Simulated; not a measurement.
Calculated with an electronic-structure code (gas phase, PBE0-D4/def2-TZVP geometries, no zero-point term in ΔE). CCSD(T)/CBS is the MP2 limit (def2-TZVPP, def2-QZVPP) plus CCSD(T) − MP2 in def2-TZVPP, frozen cores. Double bonds are as drawn, so ΔE can hold a change between cis and trans. DFT in def2-TZVPP. B3LYP here is the variant with VWN-RPA as its local correlation; programs differ in this. Each species was taken in one conformer, which may not be the lowest.

Reaction (formal exchange of groups at a C–C bond): `N[SiH2]CCF` + `F/C=C/C(F)(F)F` → `FC/C(F)=C\C(F)(F)F` + `C[SiH2]N`

`N[SiH2]CCF`:

Cartesian coordinates in Å:
```
N 1.955 1.036 0.808
Si 0.784 -0.217 0.685
C -0.485 0.272 -0.609
C -1.599 -0.723 -0.783
F -2.514 -0.276 -1.728
H 1.677 1.969 1.066
H 2.867 0.822 1.180
H 0.045 -0.526 1.949
H 1.519 -1.449 0.290
H 0.037 0.423 -1.558
H -0.909 1.240 -0.316
H -2.151 -0.879 0.149
H -1.225 -1.691 -1.133
```

`F/C=C/C(F)(F)F`:

Cartesian coordinates in Å:
```
F 1.439 1.981 -0.777
C 0.769 0.838 -0.742
C 0.125 0.449 0.341
C -0.626 -0.831 0.383
F -0.154 -1.641 1.341
F -0.565 -1.504 -0.773
F -1.922 -0.626 0.657
H 0.816 0.289 -1.674
H 0.117 1.045 1.244
```

`FC/C(F)=C\C(F)(F)F`:

Cartesian coordinates in Å:
```
F 0.718 0.238 -2.502
C 0.436 0.820 -1.288
C 0.990 -0.016 -0.189
F 2.311 -0.156 -0.276
C 0.352 -0.577 0.826
C -1.126 -0.500 1.020
F -1.816 -0.962 -0.033
F -1.486 -1.225 2.082
F -1.555 0.757 1.232
H -0.643 0.934 -1.189
H 0.913 1.806 -1.264
H 0.906 -1.120 1.580
```

`C[SiH2]N`:

```xyz
10

C    -0.161   -1.275    0.553
Si   -0.525    0.438   -0.106
N     0.824    1.341   -0.675
H    -1.082   -1.761    0.887
H     0.525   -1.233    1.403
H     0.292   -1.906   -0.217
H    -1.153    1.236    0.983
H    -1.472    0.310   -1.248
H     1.486    1.740   -0.029
H     1.266    1.111   -1.550
```

```json
{"level": "PBE0-D4", "ΔE (kJ/mol)": "-2.3", "difference from CCSD(T)/CBS": "-1.9"}
{"level": "ωB97M-V", "ΔE (kJ/mol)": "-3.0", "difference from CCSD(T)/CBS": "-2.6"}
{"level": "PBE", "ΔE (kJ/mol)": "-2.7", "difference from CCSD(T)/CBS": "-2.3"}
{"level": "r2SCAN", "ΔE (kJ/mol)": "-4.8", "difference from CCSD(T)/CBS": "-4.4"}
{"level": "B3LYP", "ΔE (kJ/mol)": "-1.1", "difference from CCSD(T)/CBS": "-0.7"}
{"level": "SCS-MP2/def2-TZVPP", "ΔE (kJ/mol)": "-0.3", "difference from CCSD(T)/CBS": "0.1"}
{"level": "CCSD/def2-TZVPP", "ΔE (kJ/mol)": "-0.1", "difference from CCSD(T)/CBS": "0.3"}
{"level": "HF/def2-QZVPP", "ΔE (kJ/mol)": "4.5", "difference from CCSD(T)/CBS": "4.9"}
{"level": "SCS-MP2/def2-QZVPP", "ΔE (kJ/mol)": "0.4", "difference from CCSD(T)/CBS": "0.8"}
{"level": "HF/CBS(def2)", "ΔE (kJ/mol)": "4.5", "difference from CCSD(T)/CBS": "4.9"}
{"level": "CCSD(T)/CBS", "ΔE (kJ/mol)": "-0.4", "difference from CCSD(T)/CBS": "0"}
```

Largest T1 diagnostic among the species: 0.012.

In def2-TZVPP, CCSD(T) changes the Hartree–Fock value by −5.6 kJ/mol (the triples alone add −1.4 kJ/mol) and MP2 changes it by −5.7 kJ/mol.

CCSD(T)/CBS has its own doubt, a few kJ/mol and more with outer-core shells, so smaller differences from it don't rank the levels.

Wall-clock times of runs on species here (9 to 13 atoms): PBE0-D4/def2-TZVPP single point (4 runs), 2.5 to 9.5 s each on 2 to 4 threads, plus one NVIDIA H100 GPU for one of the runs; B97M-V/def2-TZVPP single point (3 runs), 10 to 11 s each on 2 threads, plus one NVIDIA H100 GPU for one of the runs; wB97M-V/def2-TZVPP single point (4 runs), 11 to 15 s each on 2 to 4 threads, plus one NVIDIA H100 GPU for one of the runs; PBE0-D4/def2-TZVP relaxation (4 runs), 7.5 s to 3.1 min each on 2 to 4 threads, plus one NVIDIA H100 GPU for 2 of the runs; CCSD(T)/def2-TZVPP single point (4 runs), 4.6 s to 4.6 min each on 2 to 4 threads, plus one NVIDIA H100 GPU for 2 of the runs; PBE0-D4/def2-TZVP vibrational analysis (3 runs), 76 s to 1.9 min each on 2 threads, plus one NVIDIA H100 GPU for 2 of the runs. They ran on AMD EPYC 7R13 or Arm Neoverse V1 (where recorded). Some hosts and some GPUs were shared with other jobs. The program was a development build.
